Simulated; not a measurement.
`BC(C)=O` + H₂O → acetic acid + BH₃ at 500 K and 1 bar (formal hydrolysis of a C–B bond).

Gas-phase electronic energies from the program, PBE0-D4/def2-TZVP geometries. CBS: MP2 limit from def2 TZ/QZ plus the TZ coupled-cluster correction, frozen cores. This one scheme is used for every species. Each species was taken in one conformer, which may not be the lowest. Close contacts that the SMILES don't draw, and that count in the energies: O···B 1.75 Å in `BC(C)=O`.

```tsv
species	CCSD(T)/CBS energy (Eh)	H − E (kJ/mol)	S (J/(mol·K))
`BC(C)=O`	-179.04037	211.5	340.4
H₂O	-76.37941	73.2	206.3
`CC(=O)O`	-228.87529	193.9	329.7
BH₃	-26.55200	86.8	208.8
```

H − E and S are ideal-gas, rigid-rotor, harmonic terms from PBE0-D4/def2-TZVP, for one conformer and one mirror image of each species. 1 Eh = 2625.50 kJ/mol, R = 8.31446 J/(mol·K).

Question: By hand: ΔE, ΔH, ΔS and ΔG.

Answer: ΔE = (-228.87529) + (-26.55200) − (-179.04037) − (-76.37941) = -0.00751 Eh = -19.7 kJ/mol. Δ(H − E) = 193.9 + 86.8 − 211.5 − 73.2 = -4.0, so ΔH = -23.7 kJ/mol. ΔS = 329.7 + 208.8 − 340.4 − 206.3 = -8.2 J/(mol·K). ΔG = -23.7 − 500 × (-8.2)/1000 = -19.6 kJ/mol.

Question: By hand: the equilibrium constant, and the temperature at which ΔG would vanish if ΔH and ΔS stayed fixed.

Answer: log₁₀ K = −ΔG/(RT ln 10) = 2.0. ΔG = 0 at ΔH/ΔS = 2890 K, far beyond where these terms or the molecules hold.

The number of gas molecules stays the same, so ΔS is small and ΔH decides. A doubt of 5 kJ/mol in ΔE shifts log₁₀ K by 0.5 here. Other conformers and mirror images would add mixing entropy, several J/(mol·K) or more a flexible species. These are equilibria of isolated gas molecules and say nothing of rates. Largest T1 diagnostic: 0.017 (customary marks: 0.02 for closed shells, 0.045 for open ones).

Wall times of runs on species here (3 to 9 atoms): PBE0-D4/def2-TZVP relaxation (4 runs), 0.8 to 23 s each; PBE0-D4/def2-TZVP vibrational analysis (4 runs), 0.8 to 78 s each. They ran on 2 threads of Arm Neoverse V2 (where recorded). Some hosts were shared, so the times are rough. The program was a development build.
